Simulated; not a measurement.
Tuning the range parameter of LC-ωPBE so that −HOMO meets the ionisation energy; basis def2-SVP. System: Cu(IH)(NCS) (C₄H₄CuN₃S). Total charge 0; singlet. Geometry: PBE-D4/def2-SVP. The ionised state is a doublet.

Geometry of the singlet:

```csv
atom,x (Å),y (Å),z (Å)
Cu1,0.6369,1.2734,0.6762
C2,-0.1159,-0.2314,-0.1206
N3,0.1626,-0.7847,-1.3413
C4,-0.5992,-1.9113,-1.6081
C5,-1.4028,-2.0913,-0.5114
N6,-1.0877,-1.0645,0.3644
H7,0.8622,-0.3894,-1.9696
H8,-0.5141,-2.4857,-2.5348
H9,-2.1563,-2.8534,-0.2939
H10,-1.5185,-0.9222,1.2781
N11,1.3698,2.7378,1.4496
C12,1.8559,3.7103,1.9623
S13,2.5071,5.0122,2.6489
```

```csv
ω (1/bohr),HOMO (eV),LUMO (eV),vertical IE (eV),HOMO + IE (eV)
0.1,-5.57,-0.39,7.11,1.55
0.15,-6.11,0.12,7.19,1.08
0.2,-6.55,0.53,7.26,0.71
0.3,-7.22,1.07,7.37,0.15
```

Where does the tuning condition hold?

Not within the range that was run.

Cost: 8 timed runs behind this (inputs of 13 atoms) needed 1.1 to 6 s of wall time each (median 2.8 s), on 4 threads of AMD EPYC 9B45. The hosts were shared, and the program was a development build.
